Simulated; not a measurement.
## Nudged elastic band run: CH5Ga

The input (input.yaml):

```yaml
crystal:
  periodic: [false, false, false]
  atoms:
    - { symbol: Ga, position_ang: [0.69804, -0.450938, 0.674589] }
    - { symbol: H, position_ang: [1.988099, -1.191704, 0.147186] }
    - { symbol: C, position_ang: [-0.59767, 0.358706, -0.584704] }
    - { symbol: H, position_ang: [-0.486282, -0.025448, -1.610068] }
    - { symbol: H, position_ang: [0.46335, -0.339862, 2.231947] }
    - { symbol: H, position_ang: [-0.4313, 1.450471, -0.611264] }
    - { symbol: H, position_ang: [-1.634136, 0.198876, -0.247584] }
basis:
  gaussian: { orbitals: def2-SVP }
hamiltonian:
  xc: b3lyp
  dispersion: d4
neb:
  order_check: false
  images: 1
  f_tol: 0.03
  max_iterations: 60
  climbing: false
  final_atoms:
    - { symbol: Ga, position_ang: [-0.00752927, -0.19475758, 0.91393702] }
    - { symbol: H, position_ang: [1.73558424, -0.53464588, -0.63662639] }
    - { symbol: C, position_ang: [-1.03248493, 0.72754944, -0.23465098] }
    - { symbol: H, position_ang: [1.25746175, -1.09706648, -0.85398231] }
    - { symbol: H, position_ang: [0.66280819, -1.09446627, 1.96560369] }
    - { symbol: H, position_ang: [-0.69981894, 0.91714897, -1.25844643] }
    - { symbol: H, position_ang: [-1.91592004, 1.2763388, 0.1042674] }
  initial_path:
    images:
      - { positions_ang: [[0.69804, -0.450938, 0.674589], [1.988099, -1.191704, 0.147186], [-0.59767, 0.358706, -0.584704], [-0.486282, -0.025448, -1.610068], [0.46335, -0.339862, 2.231947], [-0.4313, 1.450471, -0.611264], [-1.634136, 0.198876, -0.247584]] }
      - { positions_ang: [[0.38987036, -0.27864333, 1.06012456], [1.22710716, -0.84808601, -0.6858579], [-0.69233817, 0.36215505, -0.56345778], [0.39265795, -0.41150052, -0.99151962], [0.90917475, -0.52892092, 2.67005503], [-0.45466345, 1.42251163, -0.75168392], [-1.7717076, 0.2825851, -0.73755837]] }
      - { positions_ang: [[-0.00752927, -0.19475758, 0.91393702], [1.73558424, -0.53464588, -0.63662639], [-1.03248493, 0.72754944, -0.23465098], [1.25746175, -1.09706648, -0.85398231], [0.66280819, -1.09446627, 1.96560369], [-0.69981894, 0.91714897, -1.25844643], [-1.91592004, 1.2763388, 0.1042674]] }
```

Command:

```bash
$ dft run input.yaml --threads 1 --pin off --max-ram 2048MiB --backend cpu --events-out ev --progress --plain --runs-dir out
```

Output, in part (warnings, iteration lines, the closing report on the highest movable image, with atoms numbered from 0):

```
NEB end point (image 0): max|allowed force component| = 1.341e-2 eV/Å (the criterion of neb.relax_end_points is 1.000e-2)
NEB end point (image 2): max|allowed force component| = 2.876e-2 eV/Å (the criterion of neb.relax_end_points is 1.000e-2)
NEB iter   1: max|band force component| = 2.267e0 eV/Å  barrier→ = 3.7916 eV  barrier← = 1.2102 eV  Δτ_max = 0.1785 Å  (75 SCF iters)
NEB iter   2: max|band force component| = 1.535e0 eV/Å  barrier→ = 3.3559 eV  barrier← = 0.7744 eV  Δτ_max = 0.2000 Å  (30 SCF iters)
NEB iter   3: max|band force component| = 1.801e0 eV/Å  barrier→ = 2.6248 eV  barrier← = 0.0433 eV  Δτ_max = 0.1917 Å  (28 SCF iters)
NEB iter   4: max|band force component| = 1.335e0 eV/Å  barrier→ = 2.5815 eV  barrier← = 0.0000 eV  Δτ_max = 0.1945 Å  (27 SCF iters)
NEB iter   5: max|band force component| = 9.295e-1 eV/Å  barrier→ = 2.5815 eV  barrier← = 0.0000 eV  Δτ_max = 0.1696 Å  (27 SCF iters)
NEB iter   6: max|band force component| = 7.587e-1 eV/Å  barrier→ = 2.5815 eV  barrier← = 0.0000 eV  Δτ_max = 0.1134 Å  (27 SCF iters)
NEB iter   7: max|band force component| = 4.446e-1 eV/Å  barrier→ = 2.5815 eV  barrier← = 0.0000 eV  Δτ_max = 0.0390 Å  (25 SCF iters)
NEB iter   8: max|band force component| = 9.393e-2 eV/Å  barrier→ = 2.5815 eV  barrier← = 0.0000 eV  Δτ_max = 0.0101 Å  (26 SCF iters)
NEB iter   9: max|band force component| = 2.877e-2 eV/Å  barrier→ = 2.5815 eV  barrier← = 0.0000 eV  Δτ_max = 0.0000 Å  (51 SCF iters)
Total energy: -53487.58840238 eV, -1965.6326185979 hartree
Atom 0 at    -0.007529    -0.194758     0.913937 Å, force    -0.013626     0.010159    -0.028758 eV/Å
Atom 1 at     1.735584    -0.534646    -0.636626 Å, force     0.002640     0.006376     0.004140 eV/Å
Atom 2 at    -1.032485     0.727549    -0.234651 Å, force     0.004742    -0.008759     0.024048 eV/Å
Atom 3 at     1.257462    -1.097066    -0.853982 Å, force    -0.003324    -0.006265     0.000652 eV/Å
Atom 4 at     0.662808    -1.094466     1.965604 Å, force    -0.001315     0.004090    -0.001830 eV/Å
Atom 5 at    -0.699819     0.917149    -1.258446 Å, force     0.006138    -0.003395    -0.000867 eV/Å
Atom 6 at    -1.915920     1.276339     0.104267 Å, force     0.004746    -0.002204     0.002614 eV/Å
Dipole moment:     0.272198    -0.180520     0.102890 e Å
```

The forces met the threshold. The highest image is an end point: on this band no image between the ends rises above it. So few images can step over the top or miss a turn of the path. The orbitals stay closed-shell, which can raise the energy where a bond breaks towards radicals; this wasn't checked here.

Final band (atoms are numbered from 1 in the order of the input):

| image | path coordinate (Å) | energy (kJ/mol) | Ga1–H2 (Å) | C3–H4 (Å) | H2–H4 (Å) |
| --- | --- | --- | --- | --- | --- |
| 0 | 0.00 | 0.0 | 1.58 | 1.10 | 3.25 |
| 1 | 1.80 | 167.7 | 1.65 | 1.29 | 1.93 |
| 2 | 3.61 | 249.1 | 2.36 | 2.99 | 0.77 |

Run time: 44 s on 1 thread of Arm Neoverse N1 (shared host), peak memory 0.24 GiB.
